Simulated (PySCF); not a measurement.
Molecule: C4H10N, net charge -1, singlet state. It need not be the lowest isomer of its formula. Whether it binds its extra electron was not tested at this geometry. SMILES: CC[N-]CC
Coordinates optimised at B3LYP-D3(BJ)/def2-TZVP (unnamed code):
```
N
C 1 1.4096
H 2 1.1048 1 109.69
C 1 1.4104 2 112.45 3 166.16
H 4 1.1286 1 116.34 2 69.45
H 4 1.1312 5 102.67 1 123.68
H 2 1.1329 3 105.25 1 122.17
C 4 1.5315 5 105.86 6 112.71
H 8 1.0943 4 109.77 5 -173.94
H 8 1.0943 9 107.35 4 118.83
H 8 1.0980 9 109.22 10 117.77
C 2 1.5579 3 106.14 7 110.84
H 12 1.0939 2 110.85 3 -176.27
H 12 1.0952 13 107.71 2 119.78
H 12 1.1012 13 107.83 14 117.36
```
Charge -1, spin multiplicity 1.

Dispersion corrections to the total energy (kcal/mol) from the dftd3 and dftd4 libraries through PySCF: D3(BJ) without and D4 with the three-body term, each with the damping fitted for the functional named.

```csv
functional,D3(BJ),D4
HSE06,-3.84,-5.30
B3LYP,-10.51,-10.87
B2PLYP,-4.65,?
CAM-B3LYP,?,-5.71
PW6B95,-2.82,?
r2SCAN,-1.82,-1.85
TPSSh,-7.12,-8.50
```

Question: Complete the blanks.

Answer: 
- B2PLYP, D4: -4.83
- CAM-B3LYP, D3(BJ): -4.57
- PW6B95, D4: -5.83
